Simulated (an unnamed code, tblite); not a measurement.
Cost and result up the ladder for InCl2(CN) (InCNCl₂) (5 atoms). The state is a singlet with charge 0. Geometry: PBE0-D4/def2-SVP.

```xyz
5

In   -0.590   -0.093   -0.020
Cl   -2.075    1.630    0.410
Cl   -1.447   -2.185   -0.520
C     1.484    0.234    0.044
N     2.629    0.415    0.087
```

The unnamed code on 4 threads of Arm Neoverse V2 on a shared host; xTB runs through tblite on one thread. Times are rough, summed over both states, and most runs start from the orbitals of an earlier one. PBE0-D4/def2-TZVP serves as the yardstick here, not as an exact answer. The other state is a triplet.

In the def2 sets In takes a core potential; there is no spin–orbit coupling. The xTB rows come from tblite. HOMO above LUMO, or a gap near zero within one spin, warns that the state may not be the lowest or that an electron is smeared out.

xTB has no spin-polarisation term.

| level | functions | vertical triplet (eV) | difference from PBE0-D4/def2-TZVP (eV) | remarks |
| --- | --- | --- | --- | --- |
| PBE0-D4/def2-TZVP (with forces) | 186 | 5.49 | 0.00 | – |
| PBE-D4/def2-TZVP | 186 | 4.56 | -0.94 | gap within one spin near zero (triplet) |
| GFN1-xTB | 35 | 5.14 | -0.36 | – |
| GFN2-xTB | 35 | 3.45 | -2.05 | – |

(1) Estimate how long each takes.

## Answers

(1) PBE-D4/def2-TZVP 9.7 s; PBE0-D4/def2-TZVP (with forces) 19 s. On shared hardware such times vary by a factor of up to 3.
